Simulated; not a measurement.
Consider the formal exchange of groups at the Si–N bond: `BC[SiH2]N=C=C` + CH₃SH → `BC[SiH2]S` + `C=C=NC`.

Isolated molecules relaxed with PBE0-D4/def2-TZVP; ΔE leaves out vibrations. CCSD(T)/CBS adds triple-zeta CCSD(T) − MP2 to the extrapolated MP2 energy (def2 sets, frozen cores). This one scheme is used for every species. DFT in def2-TZVPP. Each species was taken in one conformer, which may not be the lowest.

`BC[SiH2]N=C=C`:

```xyz
14

B     1.995    1.300   -0.053
C     1.288    0.782    1.213
Si   -0.539    0.643    0.815
N    -0.703   -0.140   -0.733
C    -1.234   -1.153   -1.116
C    -1.791   -2.241   -1.585
H     2.563    0.551   -0.793
H     1.946    2.463   -0.335
H     1.615   -0.200    1.562
H     1.295    1.500    2.042
H    -1.145    1.987    0.662
H    -1.247   -0.112    1.884
H    -2.811   -2.216   -1.944
H    -1.233   -3.165   -1.619
```

CH₃SH:

```xyz
6

C    -0.134    0.460    0.110
S     1.015   -0.929   -0.007
H    -0.496    0.763   -0.871
H     0.431    1.285    0.542
H    -0.972    0.231    0.768
H     0.156   -1.810   -0.542
```

`BC[SiH2]S`:

```xyz
11

B    -1.445    0.474    1.102
C    -0.351   -0.486    0.613
Si    0.494    0.305   -0.879
S     1.894   -1.031   -1.792
H    -2.560    0.397    0.671
H    -1.187    1.357    1.869
H    -0.715   -1.448    0.241
H     0.465   -0.637    1.328
H     1.172    1.558   -0.464
H    -0.477    0.595   -1.963
H     2.710   -1.084   -0.726
```

`C=C=NC`:

Cartesian coordinates in Å:
```
C -1.972 0.187 -0.023
C -0.715 0.099 -0.373
N 0.425 0.025 -0.775
C 1.578 -0.155 0.082
H -2.584 -0.702 0.042
H -2.411 1.151 0.198
H 2.102 -1.063 -0.223
H 1.316 -0.224 1.142
H 2.261 0.683 -0.070
```

```csv
level,ΔE (kJ/mol)
ωB97X-V,16.0
PBE0,10.1
MP2/def2-TZVPP,19.2
MP2/CBS(def2),20.1
```

What does CCSD(T)/CBS give? (An estimate is asked.)

The program gave: +16.3 kJ/mol. The listed levels differ from it by -0.3, -6.2, 2.9, 3.8 kJ/mol.

Largest T1 diagnostic among the species: 0.014.

In def2-TZVPP, CCSD(T) changes the Hartree–Fock value by −9.8 kJ/mol (the triples alone add −1.4 kJ/mol) and MP2 changes it by −6.0 kJ/mol. From PBE to PBE0 (25 % exact exchange), in def2-TZVPP and without D4, ΔE moves by +3.4 kJ/mol.

CCSD(T)/CBS has its own doubt, a few kJ/mol and more with outer-core shells, so smaller differences from it don't rank the levels.

Wall-clock times of runs on species here (6 to 14 atoms): PBE0-D4/def2-TZVPP single point (4 runs), 0.35 to 4.7 s each; wB97X-V/def2-TZVPP single point (4 runs), 0.9 to 13 s each; PBE0-D4/def2-TZVP relaxation (4 runs), 2.7 s to 1.7 min each; PBE0-D4/def2-TZVP vibrational analysis (3 runs), 7.5 s to 3.4 min each; CCSD(T)/def2-TZVPP single point (4 runs), 1.4 s to 19 min each. They ran on 2 to 4 threads of various Arm Neoverse and Intel Xeon processors. The hosts were shared, and the program was a development build.
